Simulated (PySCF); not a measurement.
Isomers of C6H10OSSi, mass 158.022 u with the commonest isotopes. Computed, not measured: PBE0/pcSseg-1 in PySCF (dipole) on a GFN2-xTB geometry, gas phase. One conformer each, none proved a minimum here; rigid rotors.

Task: Order these by rotational constant A, largest first.
A. `[O:1]=[CH:2][C@@H:3]1[CH2:4][CH:5]=[C:6]([S:7][SiH3:8])[CH2:9]1` with O1–C2–C3–C4 -12°, C5–C6–S7–Si8 -8°, C2–C3–C4–C5 -106°, C3–C4–C5–C6 -9°, C5–C6–C9–C3 10°, C2–C3–C9–C6 107°
B. `[CH3:1][SiH2:2][c:3]1[cH:4][o:5][c:6]([S:7][CH3:8])[cH:9]1` with C1–Si2–C3–C4 -124°, O5–C6–S7–C8 -2°
C. `[CH3:1][S:2][C:3]1=[CH:4][CH:5]=[CH:6][O:7][CH2:8][SiH2:9]1` with C1–S2–C3–C4 136°, C3–C4–C5–C6 -15°, C5–C6–O7–C8 -15°, C6–O7–C8–Si9 69°, O7–C8–Si9–C3 -77°
D. `[CH3:1][C:2]1=[CH:3][SiH2:4][C:5]([S@:6]([CH3:7])=[O:8])=[CH:9]1` with Si4–C5–S6–C7 96°
E. `[O:1]=[C:2]1[CH:3]=[CH:4][CH2:5][C@@H:6]([S:7][SiH3:8])[CH2:9]1` with C5–C6–S7–Si8 -156°, O1–C2–C3–C4 -173°, C3–C4–C5–C6 20°, C4–C5–C6–S7 -172°, C5–C6–C9–C2 60°
F. `[CH2:1]=[CH:2]/[CH:3]=[CH:4]/[Si@H:5]1[O:6][CH2:7][CH2:8][S:9]1` with C1–C2–C3–C4 179°, C3–C4–Si5–O6 144°, C4–Si5–O6–C7 138°, Si5–O6–C7–C8 -40°, O6–C7–C8–S9 44°, C7–C8–S9–Si5 -27°
G. `[CH3:1][S:2][Si@:3]1([CH3:4])[CH2:5][CH:6]=[CH:7][C:8]1=[O:9]` with C1–S2–Si3–C4 -75°
H. `[CH2:1]=[C:2]1[SiH2:3][S:4][C:5]([CH3:6])([CH3:7])[C:8]1=[O:9]` with C1–C2–Si3–S4 179°, C2–Si3–S4–C5 -15°, Si3–S4–C5–C6 -87°, S4–C5–C8–O9 146°
I. `[CH3:1][C@@H:2]([SH:3])[C@@H:4]1[SiH2:5][CH:6]=[CH:7][C:8]1=[O:9]` with C1–C2–S3–H 58°, C1–C2–C4–Si5 -165°, C2–C4–Si5–C6 -148°, C4–Si5–C6–C7 13°, C6–C7–C8–O9 157°, C2–C4–C8–C7 155°

Result: B (3460 MHz), F (3155 MHz), A (2613 MHz), C (2296 MHz), D (2208 MHz), E (2106 MHz), I (1739 MHz), G (1546 MHz), H (1491 MHz).

Task: Order these by rotational constant C, smallest first.
A. `[CH3:1][C@@H:2]([SH:3])[C@@H:4]1[SiH2:5][CH:6]=[CH:7][C:8]1=[O:9]` with C1–C2–S3–H 58°, C1–C2–C4–Si5 -165°, C2–C4–Si5–C6 -148°, C4–Si5–C6–C7 13°, C6–C7–C8–O9 157°, C2–C4–C8–C7 155°
B. `[O:1]=[CH:2][C@@H:3]1[CH2:4][CH:5]=[C:6]([S:7][SiH3:8])[CH2:9]1` with O1–C2–C3–C4 -12°, C5–C6–S7–Si8 -8°, C2–C3–C4–C5 -106°, C3–C4–C5–C6 -9°, C5–C6–C9–C3 10°, C2–C3–C9–C6 107°
C. `[CH3:1][C:2]1=[CH:3][SiH2:4][C:5]([S@:6]([CH3:7])=[O:8])=[CH:9]1` with Si4–C5–S6–C7 96°
D. `[CH3:1][S:2][Si@:3]1([CH3:4])[CH2:5][CH:6]=[CH:7][C:8]1=[O:9]` with C1–S2–Si3–C4 -75°
E. `[O:1]=[C:2]1[CH:3]=[CH:4][CH2:5][C@@H:6]([S:7][SiH3:8])[CH2:9]1` with C5–C6–S7–Si8 -156°, O1–C2–C3–C4 -173°, C3–C4–C5–C6 20°, C4–C5–C6–S7 -172°, C5–C6–C9–C2 60°
F. `[CH3:1][SiH2:2][c:3]1[cH:4][o:5][c:6]([S:7][CH3:8])[cH:9]1` with C1–Si2–C3–C4 -124°, O5–C6–S7–C8 -2°

Result: F (472.5 MHz), B (545.7 MHz), E (561.3 MHz), C (641.1 MHz), A (662.4 MHz), D (846.5 MHz).

Task: Order these by rotational constant B, smallest first.
A. `[CH3:1][C:2]1=[CH:3][SiH2:4][C:5]([S@:6]([CH3:7])=[O:8])=[CH:9]1` with Si4–C5–S6–C7 96°
B. `[O:1]=[CH:2][C@@H:3]1[CH2:4][CH:5]=[C:6]([S:7][SiH3:8])[CH2:9]1` with O1–C2–C3–C4 -12°, C5–C6–S7–Si8 -8°, C2–C3–C4–C5 -106°, C3–C4–C5–C6 -9°, C5–C6–C9–C3 10°, C2–C3–C9–C6 107°
C. `[CH3:1][S:2][Si@:3]1([CH3:4])[CH2:5][CH:6]=[CH:7][C:8]1=[O:9]` with C1–S2–Si3–C4 -75°
D. `[CH3:1][SiH2:2][c:3]1[cH:4][o:5][c:6]([S:7][CH3:8])[cH:9]1` with C1–Si2–C3–C4 -124°, O5–C6–S7–C8 -2°
E. `[CH2:1]=[C:2]1[SiH2:3][S:4][C:5]([CH3:6])([CH3:7])[C:8]1=[O:9]` with C1–C2–Si3–S4 179°, C2–Si3–S4–C5 -15°, Si3–S4–C5–C6 -87°, S4–C5–C8–O9 146°
F. `[CH3:1][C@@H:2]([SH:3])[C@@H:4]1[SiH2:5][CH:6]=[CH:7][C:8]1=[O:9]` with C1–C2–S3–H 58°, C1–C2–C4–Si5 -165°, C2–C4–Si5–C6 -148°, C4–Si5–C6–C7 13°, C6–C7–C8–O9 157°, C2–C4–C8–C7 155°
G. `[O:1]=[C:2]1[CH:3]=[CH:4][CH2:5][C@@H:6]([S:7][SiH3:8])[CH2:9]1` with C5–C6–S7–Si8 -156°, O1–C2–C3–C4 -173°, C3–C4–C5–C6 20°, C4–C5–C6–S7 -172°, C5–C6–C9–C2 60°
H. `[CH2:1]=[CH:2]/[CH:3]=[CH:4]/[Si@H:5]1[O:6][CH2:7][CH2:8][S:9]1` with C1–C2–C3–C4 179°, C3–C4–Si5–O6 144°, C4–Si5–O6–C7 138°, Si5–O6–C7–C8 -40°, O6–C7–C8–S9 44°, C7–C8–S9–Si5 -27°

Result: H (505.5 MHz), D (519.1 MHz), B (579.5 MHz), G (695.1 MHz), A (767.9 MHz), C (962.7 MHz), F (994.1 MHz), E (1299 MHz).

| SMILES | point group | Ia (u·Å²) | Ib (u·Å²) | Ic (u·Å²) | κ | μa (D) | μb (D) | μc (D) |
| --- | --- | --- | --- | --- | --- | --- | --- | --- |
| CS[Si@]1(C)CC=CC1=O | C1 | 326.95 | 524.97 | 597.05 | -0.67 | 1.16 | 2.35 | 0.53 |
| C[SiH2]c1coc(SC)c1 | C1 | 146.06 | 973.56 | 1069.57 | -0.97 | 0.46 | 0.75 | 0.61 |
| O=C[C@@H]1CC=C(S[SiH3])C1 | C1 | 193.43 | 872.02 | 926.06 | -0.97 | 0.84 | 0.52 | 1.59 |
| CC1=C[SiH2]C([S@](C)=O)=C1 | C1 | 228.87 | 658.09 | 788.29 | -0.84 | 2.96 | 2.58 | 1.56 |
| C=C1[SiH2]SC(C)(C)C1=O | C1 | 338.94 | 388.97 | 597.11 | 0.41 | 1.71 | 0.45 | 1.54 |
| O=C1C=CC[C@@H](S[SiH3])C1 | C1 | 239.95 | 727.06 | 900.44 | -0.83 | 0.86 | 2.34 | 0.92 |
| C[C@@H](S)[C@@H]1[SiH2]C=CC1=O | C1 | 290.60 | 508.36 | 762.98 | -0.38 | 0.79 | 1.82 | 1.62 |
| C=C/C=C/[Si@H]1OCCS1 | C1 | 160.21 | 999.75 | 1081.07 | -0.97 | 0.44 | 0.88 | 0.56 |
| CSC1=CC=COC[SiH2]1 | C1 | 220.07 | 649.37 | 797.34 | -0.83 | 0.27 | 0.85 | 0.48 |

Run times: 9 timed runs behind this (PBE0/pcSseg-1 NMR shielding; inputs of 19 atoms) needed 48 to 86 s of wall time each (median 60 s), on one thread of Arm Neoverse N1 or Arm Neoverse V1. The hosts were shared with other jobs.
